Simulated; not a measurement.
Reactions of `OBCO`.

Program: an electronic-structure code. Geometries: PBE0-D4/def2-TZVP. ΔE: electronic, gas phase. CCSD(T)/CBS is the MP2 limit (def2-TZVPP, def2-QZVPP) plus CCSD(T) − MP2 in def2-TZVPP, frozen cores. This one scheme is used for every species. Each species was taken in one conformer, which may not be the lowest.

```
                                    reaction  HF/CBS(def2) (kJ/mol)
                `OBCO` + HCl → `OBCCl` + H₂O                    -32
    `OBCO` + `[SiH3]S` → `OBS[SiH3]` + CH₃OH                    -54
             `OBCO` + `C#C` → `C#CBCO` + H₂O                     96
                 `OBCO` + H–F → `OCBF` + H₂O                    -10
                `OBCO` + HCl → `OCBCl` + H₂O                     54
                 `OBCO` + NH₃ → `NCBO` + H₂O                    -11
`OBCO` + `S[SiH2]Cl` → `OC[SiH](S)Cl` + `BO`                     21
     `OBCO` + `O[SiH3]` → `OCBO[SiH3]` + H₂O                      4
       `OBCO` + `C#CBO` → `OCB(O)O` + `BC#C`                    -11
                             `OBCO` → `BOCO`                     40
```

**Question.** Give the CCSD(T)/CBS values in the same order. (Estimate.)

**Answer.** The program gave: -46, -62, 85, 2, 42, -26, 13, 6, -1, 55 kJ/mol.

Largest T1 diagnostic: 0.015, for `C#CBO`.

Wall-clock times of runs on species here (2 to 12 atoms): PBE0-D4/def2-TZVPP single point (23 runs), 0.15 to 5.5 s each on 2 to 4 threads; PBE0-D4/def2-TZVP vibrational analysis (17 runs), 0.8 s to 3 min each on 2 threads. They ran on various AMD EPYC, Arm Neoverse and Intel Xeon processors (where recorded). Some hosts were shared, so the times are rough. The program was a development build.
